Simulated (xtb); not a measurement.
NO₂, charge -1, singlet, at a GFN2-xTB geometry (a state made from the parent by changing its charge); GFN2-xTB in xtb.

Starting point, a job that works:

Here is a job for xtb.
```
$ xtb mol.xyz --gfn 2 --chrg -1 --uhf 0 --json

# file mol.xyz
3

O      1.08426907    -0.21140789    -0.00015868
N      0.00420718     0.46024537     0.01152242
O     -1.08795035    -0.19130681    -0.00992344
```

It converges to -11.15082 Eh.

Edit:
```diff
-O      1.08426907    -0.21140789    -0.00015868
-N      0.00420718     0.46024537     0.01152242
-O     -1.08795035    -0.19130681    -0.00992344
+O     2.04897159   -0.39950301   -0.00029986
+N     0.00795042    0.86973770    0.02177422
+O    -2.05592820   -0.36151748   -0.01875258
```

What happens when this is run?

Coordinates in bohr were typed where the program reads ångström. The run ends without an error, but with the wrong result: -10.65871 Eh against -11.15082 Eh for the correct input (308.8 kcal/mol). Signs: gap 0.13 eV in place of 1.81 eV; gradient norm 0.109 Eh/bohr in place of 0.000 Eh/bohr.

Edit:
```diff
 3
-
```

What does the program do after this edit?

The XYZ file lacks its comment line. The program stops before any SCF cycle: `-1- Error: Atom number missmatch in xyz file`.

Edit:
```diff
-$ xtb mol.xyz --gfn 2 --chrg -1 --uhf 0 --json
+$ xtb mol.xyz --gfn 2 --chrg -1 --uhf 0 --iterations 3 --json
```

What happens when this is run?

--iterations 3 is too few SCF cycles. The run doesn't converge: `-1- scf: Self consistent charge iterator did not converge`.

Edit:
```diff
-$ xtb mol.xyz --gfn 2 --chrg -1 --uhf 0 --json
+$ xtb mol.xyz --gfn 3 --chrg -1 --uhf 0 --json
```

Predict the outcome of the edited job.

--gfn 3 names no method. The program accepts it and gives the same energy as the correct input, -11.15082 Eh, so here the slip does no harm.
